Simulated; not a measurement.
A set of 12 reactions (substitution), with CCSD(T)/CBS values in kJ/mol:

| reaction | ΔE |
| --- | --- |
| `CC=C([SiH3])[SiH3]` + H–F → `C/C=C(\F)[SiH3]` + SiH₄ | 84.3 |
| `C=C=C(C)S` + `O[SiH3]` → `C=C=C(S)O[SiH3]` + CH₄ | 45.4 |
| `CCBS` + `[OH][SbH][SiH3]` → `CC[O][SbH][SiH3]` + `BS` | 77.4 |
| `FCSCS` + `[NH2][AlH2]` → `[AlH2][NH]CS` + `FCS` | 35.3 |
| `CC#CC=O` + CH₃NH₂ → `CNC=O` + `C#CC` | -64.2 |
| `FC1CO1` + H₂S → `SC1CO1` + H–F | -14.9 |
| `[SiH3]O[CH2][ZnH]` + CH₃SH → `CS[CH2][ZnH]` + `O[SiH3]` | -70.1 |
| `N=C(O)[NH][AlH2]` + CH₃OH → `COC(=N)O` + `[NH2][AlH2]` | 4.4 |
| `CCCOC` + `[NH2][SbH2]` → `CC[NH][SbH2]` + `COC` | 37.9 |
| `[CH3][SnH]([CH3])[CH3]` + `[CH3][Ge]([OH])([OH])[Cl]` → `C[O][Ge]([CH3])([OH])[Cl]` + `[CH3][SnH2][CH3]` | 85.3 |
| `C[SiH](Cl)CN` + HCl → `C[SiH](Cl)CCl` + NH₃ | -22.8 |
| `N#CCC(F)(F)F` + `OCO` → `N#COCO` + `CC(F)(F)F` | 53.2 |

Program: an electronic-structure code. Geometries: PBE0-D4/def2-TZVP. ΔE: electronic, gas phase. CCSD(T)/CBS adds triple-zeta CCSD(T) − MP2 to the extrapolated MP2 energy (def2 sets, frozen cores). This one scheme is used for every species. DFT in def2-TZVPP. B3LYP here is the variant with VWN-RPA as its local correlation; programs differ in this. Elements past krypton have def2 core potentials. For Ge, Sb, Sn outer-core shells are correlated without core-valence functions, which leaves a few kJ/mol of doubt a bond. Scalar relativity is left out up to krypton. One conformer a species, not always the lowest.

Problem. Give the mean, mean absolute and largest difference (level minus CCSD(T)/CBS, kJ/mol) for: r2SCAN-D4, PBE0-D4, B3LYP-D4, PBE, r2SCAN, HF/def2-TZVPP, MP2/def2-TZVPP, SCS-MP2/def2-TZVPP, CCSD/def2-TZVPP, CCSD(T)/def2-TZVPP, HF/def2-QZVPP, MP2/def2-QZVPP, SCS-MP2/def2-QZVPP, MP2/CBS(def2). (Estimate.)

Solution. The program gave:
```tsv
level	mean	mean absolute	largest
r2SCAN-D4	-4.0	6.8	-18.5
PBE0-D4	-2.3	4.9	-12.0
B3LYP-D4	-4.1	8.2	-18.0
PBE	-4.0	7.6	-26.0
r2SCAN	-4.0	7.2	-21.2
HF/def2-TZVPP	-2.9	12.6	-33.1
MP2/def2-TZVPP	0.4	2.3	8.7
SCS-MP2/def2-TZVPP	-0.7	2.7	-4.6
CCSD/def2-TZVPP	-0.2	4.6	11.0
CCSD(T)/def2-TZVPP	-0.9	3.9	7.4
HF/def2-QZVPP	-2.8	12.5	-32.6
MP2/def2-QZVPP	0.9	4.2	12.3
SCS-MP2/def2-QZVPP	-0.1	1.0	2.5
MP2/CBS(def2)	1.2	5.8	14.7
```

The largest T1 diagnostic in the set is 0.015, for `BS` (customary mark 0.02).

CCSD(T)/CBS is a level of theory with its own doubt, and the functionals carry their triple-zeta basis error, so these figures describe this set and don't rank the functionals.

Wall times of runs on species here (2 to 15 atoms): PBE0-D4/def2-TZVPP single point (45 runs), 0.15 to 7.5 s each on 2 to 4 threads, plus one NVIDIA H100 GPU for 2 of the runs; r2SCAN-D4/def2-TZVPP single point (45 runs), 0.45 to 7.5 s each on 2 to 4 threads, plus one NVIDIA H100 GPU for 2 of the runs; MP2/def2-QZVPP single point (30 runs), 4.3 to 58 s each on 2 to 4 threads, plus one NVIDIA H100 GPU for 3 of the runs; PBE0-D4/def2-TZVP vibrational analysis (35 runs), 1.2 s to 4.3 min each on 2 to 4 threads, plus one NVIDIA H100 GPU for one of the runs. They ran on various AMD EPYC, Arm Neoverse and Intel Xeon processors (where recorded). Some hosts and some GPUs were shared with other jobs. The program was a development build.
